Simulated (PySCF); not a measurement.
**NMR parameters of PtCpMe(PH3)**

PtCpMe(PH3), C6H11PPt, point group C1.

Geometry:
```csv
atom,x (Å),y (Å),z (Å)
Pt1,-0.082,0.126,-0.319
C2,-0.891,0.333,1.942
C3,0.258,1.141,1.751
C4,1.334,0.260,1.431
C5,0.871,-1.102,1.615
C6,-0.486,-1.052,1.926
H7,-1.889,0.698,2.182
H8,0.304,2.228,1.784
H9,2.369,0.557,1.259
H10,1.476,-1.998,1.484
H11,-1.148,-1.906,2.068
C12,1.293,0.041,-1.852
H13,1.137,0.840,-2.594
H14,1.258,-0.931,-2.372
H15,2.299,0.167,-1.425
P16,-1.669,0.143,-1.834
H17,-2.658,1.167,-1.816
H18,-2.558,-0.964,-1.951
H19,-1.281,0.245,-3.196
```

GIAO calculations in PySCF on the PBE0-D3(BJ)/def2-SVP structure: isolated species, scalar relativity only through the core potential, equivalent atoms averaged; basis pcSseg-1 (def2-TZVP on Pt).

(1) Give the isotropic shieldings (ppm) with B3LYP, PBE0.

(2) And the chemical shifts, against references computed in the same way?

(3) Which part of the shielding of P16 depends on the functional?

Answers

(1) 
```tsv
atoms	environment	B3LYP	PBE0
P16	phosphorus bonded to Pt, 3 H	419.2	441.5
C2/C3/C4/C5/C6	carbon bonded to 2 C, Pt, H	79.9	85.5
C12	carbon bonded to Pt, 3 H	184.0	190.3
H7/H8/H9/H10/H11	hydrogen on a carbon bonded to 2 C, Pt	25.86	25.66
H17/H18/H19	hydrogen on a phosphorus bonded to Pt	26.85	26.74
H13/H14/H15	hydrogen on a carbon bonded to Pt	30.91	30.88
HOMO–LUMO gap (eV)	–	4.12	4.53
```

(2) 
```csv
atoms,"nucleus, reference",B3LYP,PBE0
P16,"³¹P, H3PO4",-121.8,-131.4
C2/C3/C4/C5/C6,"¹³C, TMS",99.3,98.9
C12,"¹³C, TMS",-4.7,-5.8
H7/H8/H9/H10/H11,"¹H, TMS",5.52,5.61
H17/H18/H19,"¹H, TMS",4.53,4.52
H13/H14/H15,"¹H, TMS",0.47,0.38
```

(3) Diamagnetic: B3LYP 967, PBE0 967 ppm; paramagnetic: B3LYP -548, PBE0 -526 ppm. The diamagnetic part, set mainly by inner electrons, hardly moves; the paramagnetic part goes with low-lying magnetically allowed excitations and carries the spread.

Pt is described by an effective core potential, so it has no shielding of its own here; spin–orbit effects on the atoms bonded to it, which can be large, are absent, and the values of these neighbours are rough. The averaged C atoms aren't alike in the static structure (σ from 66 to 89 ppm); the average presumes fast exchange among these sites. Experimental scales use liquid or dissolved standards, which lie at an offset from isolated H3PO4.

Wall-clock times with 19 atoms in the input: B3LYP/pcSseg-1 Pt:def2-TZVP NMR shielding, 2.3 min; PBE0/pcSseg-1 Pt:def2-TZVP NMR shielding, 3.2 min. They ran on one thread of Intel Xeon at 2.5 GHz. This isn't a like-for-like benchmark. The hosts were shared, so the times are rough.
